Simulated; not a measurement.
Someone proposes this structure and relaxes it. [isotetrasilane]+, multiplicity 2.

```xyz
14

Si     0.0226     2.1056    -0.7361
Si     0.0498     0.1802     0.5373
Si     1.9255    -1.1498     0.0849
Si    -1.9431    -1.0291     0.4139
H      1.2039     2.9253    -0.6421
H     -0.1498     1.7746    -2.1740
H     -1.1378     3.0077    -0.4489
H      0.1944     0.6508     1.9575
H      3.1762    -0.4463     0.2328
H      1.8870    -1.6142    -1.3154
H      2.0174    -2.3424     0.9325
H     -1.9641    -2.2324     1.2514
H     -3.1235    -0.2853     0.8252
H     -2.1585    -1.5447    -0.9190
```
Charge +1, spin multiplicity 2.

Calculation: PBE0/def2-TZVP, unrestricted as run.

After 33 energy evaluations the energy has fallen by 28.7 kcal/mol and the intended bonds are there. The end point (C1): minimum.

Final geometry:
```xyz
14

Si     0.3663     1.9021    -0.7392
Si    -0.1951     0.0895     0.8129
Si     1.8328    -0.8288    -0.2101
Si    -2.1588    -1.1647     0.4829
H      1.4478     2.6765    -0.1004
H      0.7045     1.3386    -2.0627
H     -0.9720     2.5535    -0.7013
H      0.0986     0.5927     2.1781
H      2.8503     0.2193    -0.4314
H      1.3611    -1.4946    -1.4409
H      2.1583    -1.7456     0.9159
H     -2.0068    -2.3741     1.3243
H     -3.2648    -0.2890     0.9346
H     -2.2222    -1.4754    -0.9627
```

No other multiplicity that converged ends lower. At the end point <S²> = 0.76. Bonds are judged by distance (1.2 times the sum of covalent radii, 1.32 for bridging hydrogen, 1.5 where pieces are held stiffly; atoms across a flat four-ring of two O, N, S or halogen bridges, and doubly bridged s-block atoms, are not joined).
